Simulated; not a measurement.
The francium ion Fr76+, configuration [Ne] 3s1.

Calculated with a radial shooting solver on a logarithmic mesh with Libxc functionals: non-relativistic Kohn-Sham, TPSS, spin-polarised, spherical densities, point nucleus; open shells are filled with parallel spins first (spin-orbit coupling, left out, can overturn this in heavy ions); meta-GGA in the generalised Kohn-Sham scheme; relativity is left out, which matters for an element this heavy.

Energy parts (eV):
| part | energy |
|---|---|
| total | -401061.56 |
| kinetic | 401048.91 |
| electron-nucleus | -823916.05 |
| Hartree | 25930.98 |
| exchange-correlation | -4125.40 |

Orbitals (lengths in bohr, moments of r in powers of bohr):
1s up: occ. 1; eigenvalue (eV) -96620.18; <r^2> 0.0004031; <r> 0.01737
1s down: occ. 1; eigenvalue (eV) -96615.93; <r^2> 0.0004031; <r> 0.01737
2s up: occ. 1; eigenvalue (eV) -22052.55; <r^2> 0.006023; <r> 0.07179
2s down: occ. 1; eigenvalue (eV) -22046.88; <r^2> 0.006020; <r> 0.07178
2p up: occ. 3; eigenvalue (eV) -21618.52; <r^2> 0.004417; <r> 0.06054
2p down: occ. 3; eigenvalue (eV) -21613.68; <r^2> 0.004415; <r> 0.06053
3s up: occ. 1; eigenvalue (eV) -9416.645; <r^2> 0.03140; <r> 0.1663
3s down: occ. 0; eigenvalue (eV) -9384.681; <r^2> 0.03135; <r> 0.1662
3p up: occ. 0; eigenvalue (eV) -9259.694; <r^2> 0.02809; <r> 0.1562
3p down: occ. 0; eigenvalue (eV) -9231.125; <r^2> 0.02802; <r> 0.1560
4s up: occ. 0; eigenvalue (eV) -5192.314; <r^2> 0.1012; <r> 0.3000

The highest occupied level is 3s up at -9416.6 eV. The electron density at the nucleus is 4.688e+05 e/bohr^3. Virial ratio -V/T = 2.00003. The density falls to 0.001 e/bohr^3 at r = 0.45 bohr. Summed over all electrons, <r^2> = 0.07074 bohr^2, which gives a Langevin (diamagnetic) susceptibility term of -0.056 x 10^-6 cm^3/mol. For comparison, the ionisation energy in NIST's Atomic Spectra Database is 10590 eV (theoretical). In exact Kohn-Sham theory the highest level is minus the ionisation energy, but local and semilocal functionals leave it too shallow, through self-interaction and a potential that decays too fast; potentials with the right tail come closer. The spin density at the nucleus is 6625 e/bohr^3 (1s 20, 2s -0, 3s 6606).

Timing: the run behind this took 0.07 s of wall time on one thread (processor not recorded).
